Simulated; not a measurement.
```yaml
crystal:
  periodic: [false, false, false]
  atoms:
    - {symbol: C, position_ang: [-0.786465, 1.788375, -1.068221]}
    - {symbol: C, position_ang: [-0.273358, 0.625810, -0.375780]}
    - {symbol: C, position_ang: [0.155630, -0.345363, 0.202606]}
    - {symbol: Si, position_ang: [0.804066, -1.800812, 1.070134]}
    - {symbol: H, position_ang: [-0.095414, 2.630134, -0.978196]}
    - {symbol: H, position_ang: [-1.749848, 2.094196, -0.652814]}
    - {symbol: H, position_ang: [-0.926902, 1.576708, -2.131083]}
    - {symbol: H, position_ang: [0.229837, -3.037927, 0.482952]}
    - {symbol: H, position_ang: [0.442614, -1.735280, 2.508894]}
    - {symbol: H, position_ang: [2.282939, -1.846840, 0.944407]}
basis:
  gaussian: {orbitals: 6-31G}
hamiltonian: {xc: {name: r2SCANh}}
smearing: {width: 0.1}
```

```sh
$ dft run in.yaml --threads 2 --pin off --events-out ev --progress --plain --max-ram 4352MiB
```

Output, abridged:

```
Error: YAML parse error: error: line 17 column 1: unknown field `smearing`, expected one of crystal, accuracy, basis, kpoints, hamiltonian, magnetization, projection, total_charge, correlation, batch, efield, external_charges, scf, relax, neb, saddle, md, ramp, phonons, dielectric, real_time, elastic, magnetic_configurations, gw, evaluate, workflow, output, checkpoint, execution
15 |   gaussian: {orbitals: 6-31G}
16 | hamiltonian: {xc: {name: r2SCANh}}
17 | smearing: {width: 0.1}
```

Problem. Something in this input is off. What?

Solution. The input holds a key that doesn't belong there. The input was rejected before any iteration.
